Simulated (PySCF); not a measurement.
**Correlation energy of Bh⁹⁶⁺ (bohrium, charge +96)**

[Ne] 3s1, 2S determinant. Computed with PySCF 2.14 in an uncontracted even-tempered set (16 s from 41 bohr⁻², ratio 2.5; 13 p from 54 bohr⁻², ratio 2.5; 4 d from 190 bohr⁻², ratio 2.7; 4 f from 290 bohr⁻², ratio 2.7), with the spin-free X2C one-electron Hamiltonian (Gaussian nucleus). Frozen: 1s2; 9 electrons correlated; the 18 highest virtual orbitals of each spin left out.

```tsv
level	correlation energy (mhartree)
CCSD	-422.16
(T)	-0.03
CCSD(T)	-422.19
```

Diagnostics: T1 = 1.8e-05, D1 = 0.0001, largest double amplitude 0.001.

Task: Is a single reference adequate?

Result: Yes, within this model without spin-orbit coupling: T1 lies below 0.03 and no double amplitude reaches 0.07.

At this charge the one-electron X2C treatment keeps the bare 1/r₁₂, with no two-electron picture change or Breit term. The effect here is smaller than on the frozen 1s shell; and a scalar Hamiltonian misses the large spin-orbit splitting of the p shells, which matters for ns² → np² pairs.
